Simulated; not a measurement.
`FC1CC(F)(F)C1`, relaxed with RKS PBE-D4/def2-SVP in the Gaussian-basis code of the program from a rough embedded geometry. The force threshold is 0.03 eV/Å; the program also tests the step.

The species carries charge 0 and has multiplicity 1.

Start:

```xyz
12

F    -2.190   -0.586   -0.489
C    -0.937    0.066   -0.531
C    -0.384    0.650    0.820
C     0.972    0.186    0.265
F     1.708    1.132   -0.327
F     1.819   -0.308    1.289
C     0.287   -0.861   -0.585
H    -0.925    0.818   -1.385
H    -0.736    0.084    1.665
H    -0.516    1.691    0.917
H     0.759   -1.032   -1.540
H     0.145   -1.841   -0.099
```

Q: By how much does the energy fall, and how many steps does the optimiser take? (An estimate is asked.)

A: The calculation gave: 37.70 kJ/mol, in 5 steps.

Q: Which bonds change most? (An estimate is asked.)

A: the program gave: C4–F6 from 1.418 to 1.361 Å; C3–H10 from 1.054 to 1.106 Å; C4–F5 from 1.336 to 1.372 Å; F1–C2 from 1.413 to 1.378 Å.

Q: Give the relaxed structure. (An estimate is asked.)

A: the program gave:
```xyz
12

F    -2.134   -0.649   -0.384
C    -0.948    0.038   -0.528
C    -0.390    0.693    0.759
C     0.985    0.141    0.350
F     1.744    1.086   -0.294
F     1.757   -0.396    1.334
C     0.326   -0.834   -0.637
H    -1.056    0.756   -1.368
H    -0.773    0.158    1.650
H    -0.476    1.787    0.893
H     0.813   -0.964   -1.622
H     0.152   -1.815   -0.154
```
